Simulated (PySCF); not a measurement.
## C₆ coefficients of unlike pairs at PBE

Calculated with PySCF 2.14 from the dipole response of each species, C₆(A,B) = (3/π) ∫ α_A(iu) α_B(iu) du, in atomic units, from isotropic polarisabilities. For ions this is the dispersion term alone; charge-induced terms of lower order in 1/R come first.

| species | configuration | basis | relativity | α (bohr³) | C₆ (like pair) |
| --- | --- | --- | --- | --- | --- |
| Se | [Ar] 3d10 4s2 4p4 (3P) | aug-cc-pVTZ-PP with ECP10MDF (6s5p4d2f) | core potential | 27.78 | 233.6 |
| At | [Xe] 4f14 5d10 6s2 6p5 (2P) | aug-cc-pVDZ-PP with ECP60MDF (5s4p3d) | core potential | 39.47 | 475.4 |
| Rn⁺ | [Xe] 4f14 5d10 6s2 6p5 (2P) | aug-cc-pVQZ-PP with one added diffuse shell each of s, p, d, f, g type with ECP60MDF (8s8p6d4f3g) | core potential | 22.59 | 228.5 |
| B³⁺ | 1s2 (1S) | aug-cc-pVQZ-DK (6s5p4d3f2g) | spin-free X2C | 0.01997 | 0.002485 |

Question: Estimate C₆ for B³⁺ with Rn⁺.

Answer: The integral gives 0.4262. The combination rule 2 C_A C_B / (C_A α_B/α_A + C_B α_A/α_B) gives 0.3769 and the geometric mean 0.7536.

No spin-orbit coupling is included.

The other pairs:

```
   pair      C₆
B³⁺, At  0.4893
Rn⁺, Se   226.9
Rn⁺, At   323.4
B³⁺, Se  0.3483
 At, Se   333.2
```
